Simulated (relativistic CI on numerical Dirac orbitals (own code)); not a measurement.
Method of calculation: Dirac-Coulomb-Breit CI, KLI orbitals optimised for each configuration, a model potential for QED, unscaled Slater integrals (own radial code, finite nucleus).

CI space (outside the closed core 1s2): 2s2, 2s 2p, 2p2, 2p 3s, 2p 3p, 2s 3s, 2s 3p, 2s 3d, 2s 4s, 2s 4p, 2s 4d, 2s 4f, 2s 5s, 2s 5p, 3s2, 2s 5d, 2s 5f, 2s 5g, 3s 3p, 3p2. Levels of other configurations are missing.

At this charge energies of transitions that change n are usually good to better than 1 %, and those within a shell (Δn = 0) to a few per cent.

Outline of the computed level scheme of Ac LXXXVI. Lowest level of each configuration: 2s2 1S_0 at 0.0 eV; 2s 2p 3P°_0 at 246.0 eV; 2p2 3P_0 at 675.1 eV; 2s 3s 3S_1 at 17077.8 eV; 2s 3p 3P°_1 at 17187.2 eV; 2p 3s 3P°_0 at 17375.3 eV; 2p 3p 3D_1 at 17439.9 eV; 2s 3d 3D_1 at 18269.7 eV; 2s 4s 3S_1 at 22867.6 eV.

Some strong electric-dipole decays among the lowest 36 levels: 2s 3d 3D_2 → 2s 2p 3P°_1 (3.7e+15 s⁻¹); 2s 3d 3D_3 → 2s 2p 3P°_2 (3.6e+15 s⁻¹); 2s 3d 1D_2 → 2s 2p 1P°_1 (2.9e+15 s⁻¹); 2s 3d 3D_1 → 2s 2p 3P°_0 (2.4e+15 s⁻¹); 2p 3p 3P_0 → 2s 2p 3P°_1 (1.8e+15 s⁻¹); 2p 3p 3P_1 → 2s 2p 3P°_2 (1.4e+15 s⁻¹); 2s 3p 1P°_1 → 2s2 1S_0 (1.3e+15 s⁻¹); 2p 3p 3D_1 → 2s 2p 3P°_1 (1.2e+15 s⁻¹).

LS names give the leading component of a level, which can be under half, so a name can repeat, a term be missing and a line seem to break the LS rules.

Run time: the calculation behind this took 2 s of wall time on one thread (processor not recorded).
